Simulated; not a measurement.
Results of a calculation; reference values are marked as such.
Species: Li I. Configuration: [He] 3s1 (not the ground configuration).

Level of theory: non-relativistic Kohn-Sham, PBE, spin-polarised, spherical densities, point nucleus; open shells are filled with parallel spins first (a radial shooting solver on a logarithmic mesh with Libxc functionals).

Energy parts (eV):
| part | energy |
|---|---|
| total | -199.791 |
| kinetic | 198.605 |
| electron-nucleus | -449.596 |
| Hartree | 98.124 |
| exchange-correlation | -46.924 |

Orbitals (lengths in bohr, moments of r in powers of bohr; r(90%) holds 90 % of the orbital's charge):
orbital,occ.,eigenvalue (eV),<1/r>,r(90%)
1s up,1,-56.6832,2.677,1.05
1s down,1,-56.6071,2.680,1.05
3s up,1,-1.4208,0.1503,13.3

The highest occupied level is 3s up at -1.421 eV. Virial ratio -V/T = 2.00597. Spin moment in Bohr magnetons: 1. The density falls to 0.001 e/bohr^3 at r = 2.16 bohr. The spin density at the nucleus is 0.05417 e/bohr^3 (1s -0.00770, 3s 0.06187), a Fermi contact field of 2.84 T. The electron density at the nucleus is 13.91 e/bohr^3. Summed over all electrons, <r^2> = 99.15 bohr^2, which gives a Langevin (diamagnetic) susceptibility term of -78.5 x 10^-6 cm^3/mol.

The calculation behind this took 0.08 s of wall time on one thread (processor not recorded).
